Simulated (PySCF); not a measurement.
Geometry:
```csv
atom,x (Å),y (Å),z (Å)
C1,-1.991,-1.002,-1.983
C2,-1.838,-0.114,-0.992
C3,-0.543,0.263,-0.484
C4,0.086,1.089,0.367
C5,-0.125,2.157,1.359
P6,1.215,0.110,-0.583
Se7,2.538,0.631,-2.108
C8,1.821,-1.357,0.395
C9,1.050,-1.584,1.598
N10,0.408,-1.707,2.553
H11,-2.981,-1.269,-2.358
H12,-1.124,-1.475,-2.453
H13,-2.711,0.366,-0.534
H14,0.545,3.006,1.155
H15,0.117,1.780,2.366
H16,-1.166,2.510,1.357
H17,2.877,-1.158,0.631
H18,1.792,-2.232,-0.272
```

Geometry: PBE0-D3(BJ)/def2-SVP; GIAO absolute shieldings from PySCF, gas phase, non-relativistic, averaged over equivalent atoms.

At WP04/pcSseg-1 (241 basis functions, 66 s wall time on 1 thread of an Arm Neoverse V1, shared host):
```csv
atoms,σ (ppm)
C4,15.5
C3,22.0
C1,36.1
C2,44.7
C9,58.5
C8,141.9
C5,157.0
P6,376.7
Se7,1917.6
N10,-51.2
H13,25.07
H12,25.67
H11,25.70
H18,28.51
H17,28.75
H14/H15/H16,29.11
```

Problem. What do these become at PBE0/pcSseg-1?

Solution. 
```tsv
atoms	σ at PBE0/pcSseg-1	change
C4	28.3	+12.8
C3	35.1	+13.1
C1	44.7	+8.6
C2	56.2	+11.5
C9	66.3	+7.8
C8	155.2	+13.3
C5	171.1	+14.1
P6	415.3	+38.6
Se7	2145.6	+228.0
N10	-47.6	+3.6
H13	24.42	-0.65
H12	25.02	-0.65
H11	25.04	-0.66
H18	28.08	-0.43
H17	28.38	-0.37
H14/H15/H16	28.78	-0.33
```

The largest change is at Se7 (selenium bonded to P). Cost: 241 basis functions, 79 s wall time on 1 thread of an Arm Neoverse V1, shared host. The order of the carbon signals is the same at both levels.

Relativistic effects, spin–orbit coupling among them, are left out; they matter for Se and for the light atoms bonded to it.
